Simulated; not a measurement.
Values are calculated unless marked as measured or tabulated.
Species: Fm3+. Configuration: [Rn] 5f11.

Level of theory: non-relativistic Kohn-Sham, PBE, spin-polarised, spherical densities, point nucleus; open shells are filled with parallel spins first (spin-orbit coupling, left out, can overturn this in heavy ions); relativity is left out, which matters for an element this heavy (a radial shooting solver on a logarithmic mesh with Libxc functionals).

Energy parts (eV):
total: -851331.65
kinetic: 851175.28
electron-nucleus: -2017631.00
Hartree: 328700.19
exchange-correlation: -13576.11

Orbitals (lengths in bohr, moments of r in powers of bohr; <r^-3> diverges for s and p1/2):
orbital  occ.  eigenvalue (eV)   <1/r>       <r^4>  <r^-3>
1s up       1        -119480.8   99.44   2.341e-07       -
1s down     1        -119480.8   99.44   2.341e-07       -
2s up       1        -21096.29   23.67  0.00003613       -
2s down     1        -21096.24   23.67  0.00003613       -
2p up       3        -20470.16   23.72  0.00002228   36510
2p down     3        -20470.13   23.72  0.00002228   36510
3s up       1        -5479.973   9.389    0.001132       -
3s down     1        -5479.341   9.390    0.001132       -
3p up       3        -5167.880   9.360   0.0009730    8417
3p down     3        -5167.298   9.360   0.0009730    8418
3d up       5        -4584.673   9.321   0.0006097    1546
3d down     5        -4584.242   9.322   0.0006096    1547
4s up       1        -1459.369   4.325     0.02055       -
4s down     1        -1459.134   4.326     0.02054       -
4p up       3        -1310.925   4.254     0.02075    2265
4p down     3        -1310.674   4.254     0.02074    2266
4d up       5        -1032.970   4.117     0.02060   386.8
4d down     5        -1032.669   4.117     0.02058   386.8
4f up       7        -644.3703   3.910     0.01865   104.4
4f down     7        -643.8901   3.910     0.01862   104.4
5s up       1        -340.3626   2.060      0.3325       -
5s down     1        -338.4493   2.063      0.3316       -
5p up       3        -279.7516   1.972      0.3911   578.7
5p down     3        -277.7860   1.975      0.3902   580.4
5d up       5        -171.9978   1.777      0.5910   84.47
5d down     5        -169.9479   1.779      0.5913   84.71
5f up       7         -44.1976   1.331       2.518   13.50
5f down     4         -42.2627   1.324       2.663   13.39
6s up       1         -66.7320  0.8710       8.489       -
6s down     1         -65.6335  0.8636       8.738       -
6p up       3         -49.5710  0.7767       13.48   89.67
6p down     3         -48.7125  0.7687       13.97   87.07

The highest occupied level is 5f down at -42.263 eV. Summed over all electrons, <r^2> = 50.46 bohr^2, which gives a Langevin (diamagnetic) susceptibility term of -40 x 10^-6 cm^3/mol. For comparison, the ionisation energy in NIST's Atomic Spectra Database is 39.3 eV (semi-empirical). In exact Kohn-Sham theory the highest level is minus the ionisation energy, but local and semilocal functionals leave it too shallow, through self-interaction and a potential that decays too fast; potentials with the right tail come closer. The electron density at the nucleus is 7.238e+05 e/bohr^3. Virial ratio -V/T = 2.00018. Spin moment in Bohr magnetons: 3.

Run time: the calculation behind this needed 0.28 s on one thread (processor not recorded).
